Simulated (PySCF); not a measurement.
C8H5N3.
SMILES: `C=C(C#N)C/C(C#N)=C\C#N`

Theory: TDDFT B3LYP/def2-SVPD, vertical, gas phase, core orbitals frozen in the response (PySCF 2.14.0, density-fitted response routines). The structure is a single PBE0-D3(BJ)/def2-SVP conformer in the gas phase; no vibrational or solvent corrections. Torsions of this conformer, `[CH2:1]=[C:2]([C:3]#[N:4])[CH2:5]/[C:6]([C:7]#[N:8])=[CH:9]\[C:10]#[N:11]`: C1–C2–C5–C6 115°, C2–C5–C6–C7 -66°.

List the vertical singlet excitations with oscillator strengths and describe the spectrum.

```tsv
state	E (eV)	E (kJ/mol)	λ (nm)	f	main configurations (H = HOMO, L = LUMO)
S1	4.38	423	283.1	0.017	H→L (95%)
S2	5.11	493	242.5	0.335	H-1→L (86%)
S3	5.42	523	228.8	0.0001	H-3→L (96%)
S4	5.65	545	219.5	0.0049	H-2→L (80%), H-4→L (14%)
S5	5.72	552	216.8	0.0007	H-4→L (83%), H-2→L (13%)
S6	5.77	556	215.0	0.100	H-1→L+1 (89%)
```

The lowest singlet lies at 4.38 eV (283 nm, ultraviolet) and is weak; its leading configuration is HOMO→LUMO (95%). The most intense listed level is S2 at 5.11 eV (243 nm, f = 0.335), 0.73 eV above S1. Löwdin shares by element: HOMO carbon 66% or more, nitrogen 19% or more; LUMO carbon 43% or more, nitrogen 24% or more (atoms not listed hold the other 33%). Weighted by f, the mean energy of these states is 5.23 eV. The listed states span 1.39 eV, and the widest gap between neighbours is 0.73 eV (S1 to S2). Of the 6 states listed, 3 reach f = 0.01 and 1 stays under 0.0005. No computed singlet lies in the visible range (380 to 750 nm); the lowest, at 283 nm, stands 1.12 eV above its violet end (3.26 eV). Only the lowest 6 singlets were computed, as vertical energies without vibronic structure.

The TDDFT B3LYP/def2-SVPD run behind this (16 atoms in its input) needed 55 s (wall time) on one thread of AMD EPYC 7R13, with a peak memory of 1.1 GiB. The host was shared with other jobs, which can slow a run.
